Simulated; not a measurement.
A set of 12 reactions (hydrogenolysis), with CCSD(T)/CBS values in kJ/mol:

| reaction | ΔE |
| --- | --- |
| `[NH2][Ge][SH]` + H₂ → `[NH2][GeH]` + H₂S | 86.1 |
| `CCC(=O)N(C)C` + H₂ → `CCC=O` + `CNC` | 28.0 |
| `[OH][AlH][CH2]O[SiH2]F` + H₂ → `[OH][AlH2]` + `CO[SiH2]F` | -40.0 |
| `OB(F)[NH][GeH3]` + H₂ → `OBF` + `[NH2][GeH3]` | 90.4 |
| `CC(=O)O[SiH](F)F` + H₂ → `CC(=O)O[SiH2]F` + H–F | 135.6 |
| `[SiH3]CBS` + H₂ → `CBS` + SiH₄ | -11.1 |
| `FC1(F)CO1` + H₂ → `FC1CO1` + H–F | -71.8 |
| `C=CCC#N` + H₂ → `CC#N` + `C=C` | -54.1 |
| `C=[N][SnH3]` + H₂ → `[SnH4]` + `C=N` | -24.8 |
| `CCC(=O)N(C)C` + H₂ → `CC(=O)N(C)C` + CH₄ | -70.4 |
| `[SiH3][SiH2]BCl` + H₂ → `BCl` + `[SiH3][SiH3]` | -30.5 |
| `C#CSB[SiH2]C` + H₂ → `B[SiH2]C` + `C#CS` | 63.2 |

Gas-phase electronic energies from the program, PBE0-D4/def2-TZVP geometries. CCSD(T)/CBS is the MP2 limit (def2-TZVPP, def2-QZVPP) plus CCSD(T) − MP2 in def2-TZVPP, frozen cores. This one scheme is used for every species. DFT in def2-TZVPP. def2 core potentials past Kr. For Ge, Sn outer-core shells are correlated without core-valence functions, which leaves a few kJ/mol of doubt a bond. Scalar relativity is left out up to krypton. One conformer a species, not always the lowest.

(1) Give the mean, mean absolute and largest difference (level minus CCSD(T)/CBS, kJ/mol) for: PBE-D4, PBE0-D4, ωB97X-V, ωB97M-V, PBE, r2SCAN, PBE0, HF/def2-TZVPP, CCSD/def2-TZVPP, HF/def2-QZVPP, MP2/def2-QZVPP, SCS-MP2/def2-QZVPP, HF/CBS(def2), CCSD/CBS(def2). (Best estimate.)

The largest T1 diagnostic in the set is 0.015, for `[NH2][GeH]` (customary mark 0.02).

CCSD(T)/CBS is a level of theory with its own doubt, and the functionals carry their triple-zeta basis error, so these figures describe this set and don't rank the functionals.

## Answers

(1) Computed: 
```
             level   mean  mean absolute  largest
            PBE-D4    6.3            8.5     29.0
           PBE0-D4    1.6            5.3     15.9
           ωB97X-V   -1.9            5.2     15.7
           ωB97M-V   -0.4            3.9     14.4
               PBE   -0.5            6.7     15.0
            r2SCAN    4.7            7.0     20.0
              PBE0   -4.4            6.5    -14.7
     HF/def2-TZVPP  -28.5           30.4   -108.4
   CCSD/def2-TZVPP   -8.2            8.7    -25.5
     HF/def2-QZVPP  -28.3           30.5   -108.1
    MP2/def2-QZVPP    6.7            7.1     32.1
SCS-MP2/def2-QZVPP   -1.2            2.3     -7.7
      HF/CBS(def2)  -28.3           30.6   -108.0
    CCSD/CBS(def2)   -6.3            6.3    -22.7
```

Wall times of runs on species here (2 to 18 atoms): PBE0-D4/def2-TZVPP single point (35 runs), 0.05 to 11 s each on 2 to 4 threads, plus one NVIDIA H100 GPU for 4 of the runs; wB97X-V/def2-TZVPP single point (35 runs), 0.15 to 14 s each on 2 to 4 threads, plus one NVIDIA H100 GPU for 4 of the runs; CCSD(T)/def2-TZVPP single point (35 runs), 0.1 s to 9.4 min each on 2 to 4 threads, plus one NVIDIA H100 GPU for 5 of the runs; PBE0-D4/def2-TZVP vibrational analysis (30 runs), 0.15 s to 5.4 min each on 2 to 4 threads, plus one NVIDIA H100 GPU for 2 of the runs. They ran on various AMD EPYC, Arm Neoverse and Intel Xeon processors (where recorded). Some hosts and some GPUs were shared, and the program was a development build.
